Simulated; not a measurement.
A nudged elastic band was laid between two geometries of AlCl$_{2}$FH$_{2}$ (6 atoms, charge 0, multiplicity 1).

These are results of an electronic-structure code, RKS B3LYP-D4/def2-SVP, not measurements.

```yaml
movable_images: 5
climbing_image: yes
spring: 5.0 eV/Å²
optimiser: quadratic models (default)
start_path: through a guess of the saddle point
force_threshold: 0.03 eV/Å
iteration_limit: 60
end_points: relaxed
```

First end point:

```xyz
6
Properties=species:S:1:pos:R:3
Al 0.010 0.053 0.065
H 0.005 0.583 1.552
Cl 1.813 0.095 -1.034
Cl -1.802 0.024 -1.021
F 0.050 -1.867 0.787
H 0.052 -1.786 1.723
```

Last end point:

```xyz
6
Properties=species:S:1:pos:R:3
Al 0.021 -0.682 -0.314
H 0.029 0.177 1.827
Cl 1.812 0.257 -0.817
Cl -1.812 0.174 -0.814
F 0.055 -2.246 0.241
H 0.023 -0.579 1.949
```

(1) Which bonds break or form, and what moves?

(2) Give the energies along the band, and the barrier.

(3) What is the geometry of the highest image?

(4) What are the harmonic wavenumbers there?

The band took 11 iterations and roughly 2.8 core-minutes.

Answers

(1) Bonds broken: Al1–H2, F5–H6. Bonds formed: H2–H6. AlCl2FH2 becomes AlCl2F + H2.

(2) It converged. The highest image is number 2 of 0 to 6, 0.139 eV above the first end and 1.264 eV above the last; the last end lies 1.125 eV below the first. A vibrational analysis at the climbing image gives one clearly imaginary mode, 686i cm⁻¹: a first-order saddle point. The orbitals stay closed-shell, which can raise the energy where a bond breaks towards radicals; this wasn't checked here.

```tsv
image	path coordinate (Å)	energy (eV)	Al1–H2 (Å)	F5–H6 (Å)	H2–H6 (Å)
0	0.00	0.000	1.58	0.94	2.38
1	0.45	0.040	1.60	0.96	1.78
2	0.90	0.139	1.68	1.07	1.22
3	1.20	-0.217	1.80	1.37	0.93
4	1.51	-0.811	1.98	1.69	0.79
5	1.82	-1.068	2.18	2.03	0.77
6	2.13	-1.125	2.31	2.39	0.77
```

(3) 
```xyz
6
Properties=species:S:1:pos:R:3
Al 0.015 -0.203 -0.018
H 0.016 0.085 1.637
Cl 1.829 0.167 -0.996
Cl -1.820 0.090 -0.982
F 0.050 -1.905 0.842
H 0.038 -1.133 1.589
```

(4) 686i, 146, 148, 237, 466, 475, 624, 664, 1135, 1177, 1678, 2169 cm⁻¹.

Time of the run: 2.8 min on 1 thread of Arm Neoverse V1, on a shared host, peak memory 0.15 GiB.
